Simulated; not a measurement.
Reactions of `F[SiH](Cl)[O][GeH3]`.

Calculated with an electronic-structure code (gas phase, PBE0-D4/def2-TZVP geometries, no zero-point term in ΔE). CCSD(T)/CBS is the MP2 limit (def2-TZVPP, def2-QZVPP) plus CCSD(T) − MP2 in def2-TZVPP, frozen cores. This one scheme is used for every species, atoms too. For atomizations the MP2-based limit and the directly extrapolated one differ by several kJ/mol either way, and by 10 to 25 for some Ge, Se and Sn compounds, so smaller differences from it don't rank the levels. Double bonds are as drawn, so ΔE can hold a change between cis and trans. DFT in def2-TZVPP. B3LYP here is the variant with VWN-RPA as its local correlation; programs differ in this. Open shells (•) are unrestricted, without spin–orbit coupling. Spin–orbit coupling would lower the free atoms: a little for Cl, F, O, Si; clearly for Ge. def2 core potentials past Kr. For Ge, I, Se outer-core shells are correlated without core-valence functions, so the limit isn't a true one: a few kJ/mol of doubt a bond, and 10 to 20 or more in all where bonds break to atoms. Scalar relativity is left out up to krypton. One conformer a species, not always the lowest.

| reaction | HF/CBS(def2) (kJ/mol) | B3LYP-D4 (kJ/mol) | PBE0-D4 (kJ/mol) | ωB97M-V (kJ/mol) | CCSD(T)/CBS(def2) (kJ/mol) |
| --- | --- | --- | --- | --- | --- |
| `F[SiH](Cl)[O][GeH3]` → Cl• + F• + Ge• + 4 H• + O• + Si• | 2287 | 3049 | 3030 | 3083 | 3108 |
| `F[SiH](Cl)[O][GeH3]` + `C[NH][GeH3]` → `F[SiH](Cl)[NH][GeH3]` + `C[O][GeH3]` | 72 | 65 | 63 | 65 | 67 |
| `F[SiH](Cl)[O][GeH3]` + HI → `F[SiH](Cl)I` + `[OH][GeH3]` | 81 | 63 | 50 | 62 | 59 |
| `F[SiH](Cl)[O][GeH3]` + `FB[SiH2][SiH3]` → `F[SiH](Cl)[SiH2][SiH3]` + `FB[O][GeH3]` | -30 | -43 | -48 | -39 | -38 |
| `F[SiH](Cl)[O][GeH3]` + `C[SiH2]C[SiH2]Cl` → `Cl[SiH](Cl)[O][GeH3]` + `C[SiH2]C[SiH2]F` | 18 | 10 | 12 | 12 | 13 |
| `F[SiH](Cl)[O][GeH3]` + `C/N=C\[SiH3]` → `C/N=[CH]\[GeH3]` + `F[SiH](Cl)O[SiH3]` | -58 | -55 | -52 | -54 | -58 |
| `F[SiH](Cl)[O][GeH3]` + `C[SeH]` → `C[Se][SiH](F)Cl` + `[OH][GeH3]` | 106 | 78 | 67 | 79 | 76 |
| `F[SiH](Cl)[O][GeH3]` → `[OH][GeH]([F])[SiH2]Cl` | 226 | 192 | 180 | 198 | 199 |
| `F[SiH](Cl)[O][GeH3]` + `C#CBF` → `C#C[SiH](F)Cl` + `FB[O][GeH3]` | 0 | -5 | -9 | -7 | -7 |
| `F[SiH](Cl)[O][GeH3]` → `[O][GeH3]`• + `F[SiH]Cl`• | 463 | 564 | 565 | 593 | 605 |

Largest T1 diagnostic: 0.015, for `[O][GeH3]`•.

Wall times of runs on species here (2 to 14 atoms): CCSD(T)/def2-QZVPP single point (3 runs), 2.6 to 29 s each on 2 to 4 threads, plus one NVIDIA H100 GPU for one of the runs; B97M-V/def2-TZVPP single point (17 runs), 0.9 to 20 s each on 2 to 4 threads; MP2/def2-QZVPP single point (20 runs), 4.3 to 44 s each on 2 to 4 threads, plus one NVIDIA H100 GPU for one of the runs; CCSD(T)/def2-TZVPP single point (23 runs), 0.8 s to 15 min each on 2 to 4 threads, plus one NVIDIA H100 GPU for 2 of the runs. They ran on various AMD EPYC, Arm Neoverse and Intel Xeon processors (where recorded). Some hosts and some GPUs were shared, so the times are rough. The program was a development build.
